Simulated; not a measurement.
The numbers below are computed, except where a source is named.
The rubidium ion Rb1.5+, 35.5 electrons, occupied as [Ar] 3d10 4s2 4p(up 3, down 2.5) (fractional occupations, a model configuration). Level of theory: scalar-relativistic Kohn-Sham, BLYP, spin-polarised, spherical densities, finite nucleus; Fermi nuclear charge, rms radius 4.2036 fm (a radial shooting solver on a logarithmic mesh with Libxc functionals).

Normalised radial functions P(r) = r R(r), r in bohr:

```
   r/bohr * 3d up (the largest magnitude, 1.38, reaches the edge; | marks zero)
 0.004483 *
 0.005838 *
 0.007601 *
 0.009898 *
  0.01289 *
  0.01678 *
  0.02185 *
  0.02845 |*
  0.03705 |*
  0.04825 | *
  0.06282 |   *
   0.0818 |       *
   0.1065 |             *
   0.1387 |                     *
   0.1806 |                               *
   0.2352 |                                          *
   0.3062 |                                                   *
   0.3987 |                                                      *
   0.5192 |                                                  *
   0.6761 |                                       *
   0.8803 |                         *
    1.146 |             *
    1.493 |     *
    1.944 | *
    2.531 *
    3.296 *
    4.291 *
    5.588 *
```

3d up: eigenvalue -116.56 eV, 0 radial nodes, <r> = 0.525 bohr, 90 % of the charge inside 0.856 bohr.

The run behind this took 0.18 s of wall time on one thread (processor not recorded).
